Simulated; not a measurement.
Reactions of AlF3 (`[F][Al]([F])[F]`).

Computed with an electronic-structure code on PBE0-D4/def2-TZVP structures; ΔE is electronic, products minus reactants. CCSD(T)/CBS adds triple-zeta CCSD(T) − MP2 to the extrapolated MP2 energy (def2 sets, frozen cores). Small cases extrapolate CCSD(T) itself. DFT in def2-TZVPP. Elements past krypton have def2 core potentials. For In, Se outer-core shells are correlated without core-valence functions, which leaves a few kJ/mol of doubt a bond. Scalar relativity is left out up to krypton. One conformer a species, not always the lowest. Close contacts that the SMILES don't draw, and that count in the energies: H···Al 1.92 Å in `B[S][Al]([F])[F]`.

```tsv
reaction	HF/CBS(def2) (eV)	B2PLYP (eV)	CCSD(T)/CBS(def2) (eV)
`[F][Al]([F])[F]` + `N[SiH](F)[SiH2]F` → `[NH2][Al]([F])[F]` + `F[SiH2][SiH](F)F`	-0.02	0.04	0.07
`[F][Al]([F])[F]` + H₂ → `[F][AlH][F]` + H–F	1.53	1.57	1.58
`[F][Al]([F])[F]` + `BS` → `B[S][Al]([F])[F]` + H–F	1.08	0.82	0.66
`[F][Al]([F])[F]` + `C#CC=C` → `C=[CH][Al]([F])[F]` + `C#CF`	3.09	3.06	3.11
`[F][Al]([F])[F]` + trimethylsilane → `C[Si](C)(C)[Al]([F])[F]` + H–F	2.08	1.83	1.74
`[F][Al]([F])[F]` + NH₃ → `[NH2][Al]([F])[F]` + H–F	0.93	0.86	0.83
`[F][Al]([F])[F]` + `C[SeH]` → `C[Se][Al]([F])[F]` + H–F	0.82	0.70	0.60
`[F][Al]([F])[F]` + H₂O → `[OH][Al]([F])[F]` + H–F	0.49	0.43	0.44
`[F][Al]([F])[F]` + `[SiH3][O][In]([SH])[O][SiH3]` → `[F][Al]([F])[O][SiH3]` + `[F][In]([SH])[O][SiH3]`	-0.07	0.02	0.14
```

Largest T1 diagnostic: 0.015, for `[F][In]([SH])[O][SiH3]`.

Extrapolated directly: `[F][Al]([F])[F]` + H₂ → `[F][AlH][F]` + H–F.

Wall times of runs on species here (2 to 16 atoms): PBE0-D4/def2-TZVPP single point (22 runs), 0.05 to 9.5 s each on 2 to 4 threads, plus one NVIDIA H100 GPU for 2 of the runs; PBE0-D4/def2-TZVP vibrational analysis (19 runs), 0.15 s to 4.4 min each on 2 to 4 threads, plus one NVIDIA H100 GPU for one of the runs. They ran on various AMD EPYC, Arm Neoverse and Intel Xeon processors (where recorded). Some hosts and some GPUs were shared, so the times are rough. The program was a development build.
